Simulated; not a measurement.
The numbers below are computed, except where a source is named.
All-electron atom: the radon ion Rn4+ in [Hg] 6p2.

Level of theory: Dirac Kohn-Sham, BLYP, spin-unpolarised, spherical densities, point nucleus; open shells fill j = l - 1/2 first (a radial shooting solver on a logarithmic mesh with Libxc functionals).

Energy parts (hartree):
| part | energy |
|---|---|
| total | -23619.0168 |
| kinetic | 28041.1144 |
| electron-nucleus | -60099.8422 |
| Hartree | 8863.9541 |
| exchange-correlation | -424.2432 |

Orbitals (lengths in bohr, moments of r in powers of bohr; r(max) is where P^2 peaks):
orbital	occ.	eigenvalue (hartree)	r(max)
1s1/2	2	-3620.071	0.009112
2s1/2	2	-659.8216	0.05362
2p1/2	2	-634.7456	0.03889
2p3/2	4	-533.5938	0.04707
3s1/2	2	-162.9605	0.1510
3p1/2	2	-151.6210	0.1403
3p3/2	4	-128.7424	0.1568
3d3/2	4	-110.4001	0.1212
3d5/2	6	-105.6123	0.1257
4s1/2	2	-40.02192	0.3379
4p1/2	2	-35.03117	0.3347
4p3/2	4	-29.27877	0.3674
4d3/2	4	-21.22210	0.3569
4d5/2	6	-20.15100	0.3666
4f5/2	6	-9.63306	0.3185
4f7/2	8	-9.37417	0.3229
5s1/2	2	-8.93294	0.7202
5p1/2	2	-7.12436	0.7485
5p3/2	4	-5.91699	0.8223
5d3/2	4	-3.32543	0.9193
5d5/2	6	-3.16048	0.9461
6s1/2	2	-2.23900	1.607
6p1/2	2	-1.75898	1.780
6p3/2	0	-1.56818	1.966

The highest occupied level is 6p1/2 at -47.864 eV. The density falls to 0.001 e/bohr^3 at r = 3.46 bohr. Summed over all electrons, <r^2> = 41.35 bohr^2, which gives a Langevin (diamagnetic) susceptibility term of -32.7 x 10^-6 cm^3/mol.

Time and hardware: the run behind this took 0.17 s of wall time on one thread (processor not recorded).
